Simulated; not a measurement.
Basis sets compared for Ga(NMe3)2H3 (C6H21GaN2). Total charge 0; singlet. Geometry PBE-D4/def2-SVP. The program on 4 threads of Arm Neoverse V2 on a shared host; times are rough, and most runs start from earlier orbitals.

```xyz
30

Ga   -0.0002   -0.0021    0.0011
N    -2.3179    0.3748    0.1796
C    -2.7884    0.8332   -1.1294
C    -2.9386   -0.8969    0.5572
C    -2.5193    1.3964    1.2095
H    -3.8869    1.0382   -1.1304
H    -2.5657    0.0609   -1.8914
H    -2.2500    1.7595   -1.4104
H    -2.7094   -1.6608   -0.2115
H    -2.5156   -1.2407    1.5213
H    -4.0477   -0.8067    0.6589
H    -2.0933    1.0414    2.1684
H    -1.9865    2.3225    0.9179
H    -3.6014    1.6318    1.3589
N     2.3181   -0.3738   -0.1787
C     2.7311    0.0773   -1.5095
C     2.9718    0.4024    0.8773
C     2.5436   -1.8105   -0.0060
H     3.8254   -0.0712   -1.6801
H     2.4916    1.1525   -1.6241
H     2.1679   -0.4849   -2.2800
H     2.7242    1.4749    0.7528
H     2.5917    0.0736    1.8643
H     4.0826    0.2824    0.8576
H     2.1593   -2.1272    0.9835
H     1.9872   -2.3666   -0.7856
H     3.6272   -2.0746   -0.0751
H     0.2268    1.5552   -0.3178
H    -0.2611   -1.0378   -1.1981
H     0.0333   -0.5230    1.5196
```

Binding counts from free atoms (Ga doublet, N quartet, C triplet, H doublet) in the same basis, without a counterpoise term.

```csv
level,functions,energy (Eh),HOMO (eV),LUMO (eV),binding per atom (eV),wall time
PBE-D4/def2-SVP,249,-2274.3465,-5.19,0.68,3.78,4.4 s
PBE0-D4/def2-SVP,249,-2274.4535,-6.51,1.55,3.74,8.5 s
```

Estimate the rows for PBE-D4/def2-TZVP (with forces), PBE0-D4/def2-TZVP.


| level | functions | energy (Eh) | HOMO (eV) | LUMO (eV) | binding per atom (eV) | wall time |
| --- | --- | --- | --- | --- | --- | --- |
| PBE-D4/def2-TZVP (with forces) | 422 | -2274.9767 | -5.31 | 0.17 | 3.75 | 12 s |
| PBE0-D4/def2-TZVP | 422 | -2275.0724 | -6.58 | 0.96 | 3.70 | 18 s |
